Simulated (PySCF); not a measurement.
Levels of Bk⁷⁸⁺ from EOM-EA-GCCSD

Reference: closed-shell Bk⁷⁹⁺, [Ar]; one electron is added. Calculated with PySCF 2.14, two-component X2C-1e with screened spin-orbit coupling, an even-tempered Gaussian basis (17 s from 11 bohr⁻², ratio 2.6; 15 p from 15 bohr⁻², ratio 2.6; 5 d from 15 bohr⁻², ratio 2.8; 3 f from 220 bohr⁻², ratio 2.8); frozen [Ne]; the 60 highest virtual spinors dropped; of the others 54 kept and the rest restored at second order. No Breit or QED terms. Binding energies in eV.

| level | Koopmans |
| --- | --- |
| 3d3/2 | 10468.6 |
| 3d5/2 | 10202.7 |

Q: How does correlation move these levels?

A: 3d3/2: second order 10470.1, EOM-CCSD 10469.9; 3d5/2: second order 10203.7, EOM-CCSD 10203.5.

For comparison, the ionisation energy of Bk⁷⁸⁺ is 10480 ± 120 eV (theoretical estimate listed by NIST; NIST Atomic Spectra Database, ionization energies).

Only part of the computed levels is shown.
